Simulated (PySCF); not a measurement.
Isomers of C6H9Cl.

All values: PBE0/pcSseg-1 (PySCF) at GFN2-xTB geometries, gas phase, one conformer each.

(1) Rank by the lowest IAO charge on any atom, highest value first.
A. `[Cl:1][CH2:2][CH2:3][C@@H:4]1[C@H:5]2[CH2:6][C@@H:7]12` with Cl1–C2–C3–C4 180°, C2–C3–C4–C5 -84°
B. `[CH3:1][CH2:2][C:3]1=[CH:4][C@H:5]([Cl:6])[CH2:7]1` with C1–C2–C3–C4 120°
C. `[CH2:1]=[C:2]1[CH2:3][CH2:4][C@@H:5]([Cl:6])[CH2:7]1` with C1–C2–C3–C4 -167°, C2–C3–C4–C5 -31°, C3–C4–C5–Cl6 -81°, C4–C5–C7–C2 -29°
D. `CC1=C(C)[C@@H](Cl)C1`

(2) Rank by LUMO energy, lowest first.
A. `C[C@]12C[C@](Cl)(C1)C2`
B. `[Cl:1][CH2:2][CH2:3][C@@H:4]1[C@H:5]2[CH2:6][C@@H:7]12` with Cl1–C2–C3–C4 180°, C2–C3–C4–C5 -84°
C. `[CH3:1][C:2]1=[CH:3][CH2:4][C@@H:5]([Cl:6])[CH2:7]1` with C2–C3–C4–C5 -12°, C3–C4–C5–Cl6 -99°, C4–C5–C7–C2 -19°, C1–C2–C7–C5 -168°
D. `CC1=C(C)[C@@H](Cl)C1`
E. `[CH2:1]=[C:2]1[CH2:3][CH2:4][C@@H:5]([Cl:6])[CH2:7]1` with C1–C2–C3–C4 -167°, C2–C3–C4–C5 -31°, C3–C4–C5–Cl6 -81°, C4–C5–C7–C2 -29°

Answers

(1) A (-0.270 e), C (-0.348 e), B (-0.414 e), D (-0.440 e).

(2) E (0.09 eV), D (0.31 eV), C (0.60 eV), B (0.91 eV), A (1.29 eV).

All values together:

```csv
SMILES,μ (D),HOMO (eV),LUMO (eV),lowest IAO charge (e),highest IAO charge (e),lowest Hirshfeld charge (e),highest Hirshfeld charge (e)
ClC1=CCCCC1,2.22,-6.90,0.28,-0.269 (C),+0.158 (H),-0.076 (C),+0.046 (H)
C=C1CC[C@@H](Cl)C1,2.07,-7.15,0.09,-0.348 (C),+0.163 (H),-0.122 (C),+0.049 (H)
CC1=CC[C@@H](Cl)C1,2.27,-6.96,0.60,-0.428 (C),+0.158 (H),-0.116 (C),+0.048 (H)
C[C@]12C[C@](Cl)(C1)C2,2.55,-8.08,1.29,-0.432 (C),+0.149 (H),-0.117 (C),+0.046 (H)
ClCC[C@@H]1[C@H]2C[C@@H]12,2.12,-7.40,0.91,-0.270 (C),+0.161 (H),-0.086 (Cl),+0.060 (H)
CC1=C(C)[C@@H](Cl)C1,2.59,-6.98,0.31,-0.440 (C),+0.162 (H),-0.119 (C),+0.051 (H)
CCC1=C[C@H](Cl)C1,2.71,-7.34,0.03,-0.414 (C),+0.157 (H),-0.113 (C),+0.051 (H)
```

Conformers: `[Cl:1][C:2]1=[CH:3][CH2:4][CH2:5][CH2:6][CH2:7]1` with C2–C3–C4–C5 -16°, C3–C4–C5–C6 47°, C4–C5–C6–C7 -64°, C5–C6–C7–C2 47°; `[CH2:1]=[C:2]1[CH2:3][CH2:4][C@@H:5]([Cl:6])[CH2:7]1` with C1–C2–C3–C4 -167°, C2–C3–C4–C5 -31°, C3–C4–C5–Cl6 -81°, C4–C5–C7–C2 -29°; `[CH3:1][C:2]1=[CH:3][CH2:4][C@@H:5]([Cl:6])[CH2:7]1` with C2–C3–C4–C5 -12°, C3–C4–C5–Cl6 -99°, C4–C5–C7–C2 -19°, C1–C2–C7–C5 -168°; `[Cl:1][CH2:2][CH2:3][C@@H:4]1[C@H:5]2[CH2:6][C@@H:7]12` with Cl1–C2–C3–C4 180°, C2–C3–C4–C5 -84°; `[CH3:1][CH2:2][C:3]1=[CH:4][C@H:5]([Cl:6])[CH2:7]1` with C1–C2–C3–C4 120°.

Time and hardware: 7 timed runs behind this (PBE0/pcSseg-1 NMR shielding; inputs of 16 atoms) took 15 to 67 s of wall time each (median 24 s), on one thread of various AMD EPYC, Arm Neoverse and Intel Xeon processors (where recorded). Some hosts were shared with other jobs.
